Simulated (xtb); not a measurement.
xtb input (GFN1-xTB):

```bash
xtb mol.xyz --gfn 1 --opt tight --chrg -1 --uhf 0
```
mol.xyz:
```
4

F     -0.22002645    -1.07656163     0.55314274
O      0.12486585     1.04975779    -0.56703464
H      1.05379305     1.18859440    -0.36058135
H     -0.07248177     0.10239789    -0.08142613
```

Output:

```
           -------------------------------------------------
          |                Calculation Setup                |
           -------------------------------------------------

molecular fragmentation (1/2 indicates fragments):
1222
# atoms in fragment 1/2:     1     3
 fragment masses (1/2) :       19.00       18.02
CMA distance (Bohr)    :   4.492
constraining FC (au)   :  0.0500

           -------------------------------------------------
          |                 G F N 1 - x T B                 |
           -------------------------------------------------

        Reference                      10.1021/acs.jctc.7b00118
      * Hamiltonian:
        H0-scaling (s, p, d)           1.850000    2.250000    2.000000
        zeta-weighting                 0.000000
      * Dispersion:
        s8                             2.400000
        a1                             0.630000
        a2                             5.000000
        s9                             0.000000
      * Repulsion:
        kExp                           1.500000
        rExp                           1.000000
      * Coulomb:
        alpha                          2.000000
        third order                    atomic
        anisotropic                    false
      * Halogen bond correction:
        rad-scale                      1.300000
        damping                        0.440000

          ...................................................
          :                      SETUP                      :
          :.................................................:
          :  # basis functions                  12          :
          :  # atomic orbitals                  12          :
          :  # shells                            8          :
          :  # electrons                        16          :
          :  # halogen bonds                     0          :
          :  max. iterations                   250          :
          :  Hamiltonian                  GFN1-xTB          :
          :  restarted?                      false          :
          :  GBSA solvation                  false          :
          :  PC potential                    false          :
          :  electronic temp.          300.0000000     K    :
          :  accuracy                    1.0000000          :
          :  -> integral cutoff          0.2500000E+02      :
          :  -> integral neglect         0.1000000E-07      :
          :  -> SCF convergence          0.1000000E-05 Eh   :
          :  -> wf. convergence          0.2000000E-04 e    :
          :  Broyden damping             0.4000000          :
          :  net charge                         -1          :
          :  unpaired electrons                  0          :
          ...................................................

 iter      E             dE          RMSdq      gap      omega  full diag
[...]
        12                          0.7154972              19.4697
      -------------------------------------------------------------
                  HL-Gap            0.2608335 Eh            7.0976 eV
             Fermi-level           -0.0172257 Eh           -0.4687 eV

 SCC (total)                   0 d,  0 h,  0 min,  0.001 sec
 SCC setup                      ...        0 min,  0.000 sec (  4.002%)
 Dispersion                     ...        0 min,  0.000 sec (  0.874%)
 classical contributions        ...        0 min,  0.000 sec (  0.339%)
 integral evaluation            ...        0 min,  0.000 sec ( 31.969%)
 iterations                     ...        0 min,  0.000 sec ( 11.475%)
 molecular gradient             ...        0 min,  0.000 sec ( 46.306%)
 printout                       ...        0 min,  0.000 sec (  4.264%)

         :::::::::::::::::::::::::::::::::::::::::::::::::::::
         ::                     SUMMARY                     ::
         :::::::::::::::::::::::::::::::::::::::::::::::::::::
         :: total energy             -11.136411332299 Eh    ::
         :: gradient norm              0.000204009587 Eh/a0 ::
         :: HOMO-LUMO gap              7.097640960383 eV    ::
         ::.................................................::
         :: SCC energy               -11.161951510718 Eh    ::
         :: -> electrostatic           0.297802110979 Eh    ::
         :: repulsion energy           0.025852618615 Eh    ::
         :: dispersion energy         -0.000312440195 Eh    ::
         :: halogen bond corr.         0.000000000000 Eh    ::
         :: add. restraining           0.000000000000 Eh    ::
         :: total charge              -1.000000000000 e     ::
         :::::::::::::::::::::::::::::::::::::::::::::::::::::

           -------------------------------------------------
          |                Property Printout                |
           -------------------------------------------------

    * Orbital Energies and Occupations

         #    Occupation            Energy/Eh            Energy/eV
      -------------------------------------------------------------
         1        2.0000           -0.4856344             -13.2148
         2        2.0000           -0.4134899             -11.2516
         3        2.0000           -0.3233297              -8.7983
         4        2.0000           -0.2798710              -7.6157
         5        2.0000           -0.2259268              -6.1478
         6        2.0000           -0.1498343              -4.0772
         7        2.0000           -0.1496508              -4.0722
         8        2.0000           -0.1476425              -4.0176 (HOMO)
         9                          0.1131910               3.0801 (LUMO)
        10                          0.2436576               6.6303
        11                          0.5827541              15.8575
        12                          0.7154972              19.4697
      -------------------------------------------------------------
                  HL-Gap            0.2608335 Eh            7.0976 eV
             Fermi-level           -0.0172257 Eh           -0.4687 eV

  Mulliken/CM5 charges         n(s)   n(p)   n(d)
     1F    -0.82498 -0.84895   1.947  5.878  0.000
     2O    -0.79709 -1.09375   1.738  5.059  0.000
     3H     0.25708  0.42536   0.743  0.000  0.000
     4H     0.36499  0.51734   0.635  0.000  0.000

Wiberg/Mayer (AO) data.
largest (>0.10) Wiberg bond orders for each atom

 ---------------------------------------------------------------------------
     #   Z sym  total        # sym  WBO       # sym  WBO       # sym  WBO
 ---------------------------------------------------------------------------
     1   9 F    0.324 --     4 H    0.240
     2   8 O    1.664 --     3 H    0.942     4 H    0.653
     3   1 H    0.957 --     2 O    0.942
     4   1 H    0.894 --     2 O    0.653     1 F    0.240
 ---------------------------------------------------------------------------

Topologies differ in total number of bonds
Writing topology from bond orders to xtbtopo.mol

 dipole moment from electron density (au)
     X       Y       Z
   0.8267   0.5990  -0.0905  total (Debye):    2.605

           -------------------------------------------------
          |                Geometry Summary                 |
           -------------------------------------------------

      molecular mass/u    :       37.0136896
   center of mass at/Å    :       -0.0106381      -0.0430716       0.0215644
  moments of inertia/u·Å² :        0.8855006E+00   0.5201603E+02   0.5290153E+02
rotational constants/cm⁻¹ :        0.1903740E+02   0.3240853E+00   0.3186606E+00

 * 1 selected distances

     #   Z          #   Z                                           value/Å
     2   8 O        3   1 H                                       0.9595868 (max)

 * 1 distinct bonds (by element types)

   Z      Z             #   av. dist./Å        max./Å        min./Å
Note: The following floating-point exceptions are signalling: IEEE_DENORMAL
normal termination of xtb
   1 H    8 O           1     0.9595868     0.9595868     0.9595868

optimized geometry written to: xtbopt.xyz

           -------------------------------------------------
          | TOTAL ENERGY              -11.136411332299 Eh   |
          | GRADIENT NORM               0.000204009587 Eh/α |
          | HOMO-LUMO GAP               7.097640960383 eV   |
           -------------------------------------------------

------------------------------------------------------------------------
------------------------------------------------------------------------
 total:
 SCF:
 ANC optimizer:
```

It need not be the lowest isomer of its formula.
